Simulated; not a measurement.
Trial structure: HfF3Cl, start shape: square planar, trans Cl/F, F/F.

```xyz
5

Hf     0.0000     0.0949     0.0000
F      2.4465     0.0949     0.0000
F      0.0000     2.5414     0.0000
F     -2.4465     0.0949     0.0000
Cl     0.0000    -2.8261     0.0000
```
Charge 0, spin multiplicity 1.

Problem. What does the optimisation end at, by PBE/def2-TZVP with def2 ECPs, restricted?

Solution. After 8 energy evaluations the energy has fallen by 147.4 kcal/mol and the intended bonds are there, in a shape that is square planar, trans Cl/F, F/F. The end point (C2v): saddle of order 2, 168i, 45i cm⁻¹. The lowest imaginary mode moves mainly F2, F4, F3. The symmetry of the start probably held the run here.
Displaced along the imaginary mode, the structure relaxes by a further 50.9 kcal/mol and now the bonds are those of the previous point, in a shape that is tetrahedral (now against before: Cl–Hf 2.35 against 2.40 Å; sorted bond angles differing by up to 70°). The end point (C3v): minimum.

Final distances Hf1–F2 1.906 Å, Hf1–F3 1.906 Å, Hf1–F4 1.906 Å, Hf1–Cl5 2.350 Å; angles at Hf1 109, 109, 109, 110, 110, 110°.

Spin–orbit coupling is left out, which matters for heavy atoms. Bonds are judged by distance (1.2 times the sum of covalent radii, 1.32 for bridging hydrogen, 1.5 where pieces are held stiffly; atoms across a flat four-ring of two O, N, S or halogen bridges, and doubly bridged s-block atoms, are not joined).
